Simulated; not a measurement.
Relaxation of a periodic cell of 20 atoms, C₉N (surface graphene monolayer, adsorbate N2), to a largest force component of 0.03 eV/Å in at most 60 steps.

Computed with DFT LDA, scalar-relativistic, plane waves, PAW. Settings: cutoff 420 eV, k mesh 2x2x1, gaussian smearing 0.05 eV, no spin polarisation.

```xyz
20
Lattice="7.3980 0.0000 0.0000 -3.6990 6.4069 0.0000 0.0000 0.0000 11.0000" Properties=species:S:1:pos:R:3
C 0.000 0.000 1.000
C 1.233 0.712 1.000
C -1.233 2.136 1.000
C 0.000 2.847 1.000
C -2.466 4.271 1.000
C -1.233 4.983 1.000
C 2.466 0.000 1.000
C 3.699 0.712 1.000
C 1.233 2.136 1.000
C 2.466 2.847 1.000
C 0.000 4.271 1.000
C 1.233 4.983 1.000
C 4.932 0.000 1.000
C 6.165 0.712 1.000
C 3.699 2.136 1.000
C 4.932 2.847 1.000
C 2.466 4.271 1.000
C 3.699 4.983 1.000
N 1.189 3.068 2.910
N 2.228 3.560 3.010
```

**Question.** Where does it end, and by what steps?

**Answer.** The forces met the threshold. The force dipped under the threshold on the way, but the program's further checks kept it going. Limits of this set-up: coarse k mesh, slab without dipole correction, no dispersion correction for a molecule that may bind weakly. After 15 steps the energy has fallen by 2.337 eV; N19 moved furthest, 1.07 Å.

```csv
step,energy less start (eV),largest force component (eV/Å),accepted
0,0.0000,4.927,yes
1,-1.2999,2.250,yes
2,-1.9294,1.228,yes
3,-2.1837,0.447,yes
4,-2.2824,0.201,yes
5,-2.3286,0.185,yes
6,-2.3137,0.347,no
7,-2.3327,0.139,yes
8,-2.3359,0.079,yes
9,-2.3192,1.707,no
10,-2.3311,0.203,no
11,-2.3364,0.018,yes
12,-2.3367,0.204,yes
13,-2.3370,0.080,yes
14,-2.3372,0.075,yes
15,-2.3372,0.009,yes
```

```xyz
20
Lattice="7.3980 0.0000 0.0000 -3.6990 6.4069 0.0000 0.0000 0.0000 11.0000" Properties=species:S:1:pos:R:3
C 0.042 -0.027 0.897
C 1.286 0.691 0.896
C -1.191 2.108 0.897
C 0.053 2.826 0.894
C -2.424 4.244 0.897
C -1.180 4.962 0.896
C 2.508 -0.027 0.897
C 3.752 0.691 0.897
C 1.275 2.108 0.893
C 2.519 2.826 0.893
C 0.042 4.244 0.893
C 1.286 4.962 0.893
C 4.974 -0.027 0.896
C 6.218 0.691 0.897
C 3.741 2.109 0.896
C 4.985 2.826 0.897
C 2.508 4.244 0.895
C 3.752 4.962 0.897
N 0.803 3.261 3.891
N 1.754 3.802 3.908
```

Run time: 87 s on 1 thread of Arm Neoverse V1, with other jobs on the host, peak memory 0.56 GiB.
